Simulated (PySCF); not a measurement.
Level of theory: PySCF 2.14.0 with B3LYP-D3(BJ)/def2-TZVP // BP86-D3(BJ)/def2-SVP. Gas-phase values, no solvent. One relaxed conformer stands for a flexible species; it need not be the lowest. B3LYP has the VWN-RPA correlation part, as in Gaussian. 

Reference species: [Zr(formamidinato)(F)3] (neutral, multiplicity 1).

* **HOMO**: -7.48 eV
* **mean distance from the central atom to its bonded neighbours**: 2.161 Å

Changed species: [Zr(formamidinato)(Cl)3] (X = Cl; the reference has X = F).

Problem. What does the change do to the HOMO and mean distance from the central atom to its bonded neighbours?

Solution. the HOMO drops by 0.14 eV, to -7.62 eV; the mean distance from the central atom to its bonded neighbours rises by 0.209 Å, to 2.370 Å.
